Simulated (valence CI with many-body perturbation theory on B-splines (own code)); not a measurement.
# Sg75+: E2, M1 decay

Method: configuration interaction combined with many-body perturbation theory (CI+MBPT): three valence electrons over a frozen Dirac-Fock core [Ar] 3d10, radial functions for each j: 11 s, 11 p, 9 d, 7 f, 5 g, 2 h, 1 i, with the one-electron correlation potential Σ1 (screened to all orders), the two-electron term Σ2, the three-electron term Σ3, Breit, model QED; selected single and double excitations, second order for the rest (own B-spline code, finite nucleus).

No measured spectrum was set against this ion. As an estimate, large intervals hold to a few tenths of a per cent, small ones and those within an open d or f shell to about a per cent.

Lines 1 to 9 of 9 in falling wavelength, among levels below 162.70 Ry, chosen from the decays that carry over 1 % of a level's rate. Wavelengths and rates use the calculated energies. Electric multipoles are in the length gauge, E1 and E2 with the static RPA response of the core. Weak lines are less certain than strong ones. Lines between different terms over intervals too small for the method are left out, as are lines whose strength nearly cancels.

Levels are named by their leading jj configuration (3d3/2^4 stands for four electrons in 3d with j = 3/2), which in mixed levels can hold well under half, so a name can repeat and another be missing. Letters in brackets count levels of one name in rising energy.

```json
{"λ vac (nm)": "1.881", "Upper": "(4s 4p3/2 4d5/2) J=9/2", "Lower": "(4s 4p1/2 4d5/2) J=5/2 [b]", "Type": "E2", "A (s⁻¹)": "2.48e+07", "Branch %": "1.0"}
{"λ vac (nm)": "1.854", "Upper": "(4s 4p3/2 4d5/2) J=9/2", "Lower": "(4s 4p1/2 4d5/2) J=7/2", "Type": "M1", "A (s⁻¹)": "1.36e+09", "Branch %": "57.2"}
{"λ vac (nm)": "1.854", "Upper": "(4s 4p3/2 4d5/2) J=9/2", "Lower": "(4s 4p1/2 4d5/2) J=7/2", "Type": "E2", "A (s⁻¹)": "1.39e+08", "Branch %": "5.8"}
{"λ vac (nm)": "1.822", "Upper": "(4s 4p3/2 4d5/2) J=9/2", "Lower": "(4s 4p1/2 4d5/2) J=5/2 [a]", "Type": "E2", "A (s⁻¹)": "2.69e+08", "Branch %": "11.3"}
{"λ vac (nm)": "1.777", "Upper": "(4s^2 4p3/2) J=3/2", "Lower": "(4s^2 4p1/2) J=1/2", "Type": "M1", "A (s⁻¹)": "1.40e+09", "Branch %": "31.9"}
{"λ vac (nm)": "1.777", "Upper": "(4s^2 4p3/2) J=3/2", "Lower": "(4s^2 4p1/2) J=1/2", "Type": "E2", "A (s⁻¹)": "4.79e+08", "Branch %": "10.9"}
{"λ vac (nm)": "1.078", "Upper": "(4s 4p1/2 4d3/2) J=5/2", "Lower": "(4s^2 4p1/2) J=1/2", "Type": "E2", "A (s⁻¹)": "4.26e+09", "Branch %": "3.5"}
{"λ vac (nm)": "1.067", "Upper": "(4p1/2^2 4d3/2) J=3/2", "Lower": "(4s 4p1/2^2) J=1/2", "Type": "E2", "A (s⁻¹)": "7.02e+09", "Branch %": "1.9"}
{"λ vac (nm)": "0.8888", "Upper": "(4s^2 4f5/2) J=5/2", "Lower": "(4s^2 4p1/2) J=1/2", "Type": "E2", "A (s⁻¹)": "1.21e+10", "Branch %": "1.1"}
```

Timing: the run behind this needed 1.7 min of wall time on one thread of Arm Neoverse V2. The host was shared with other jobs.
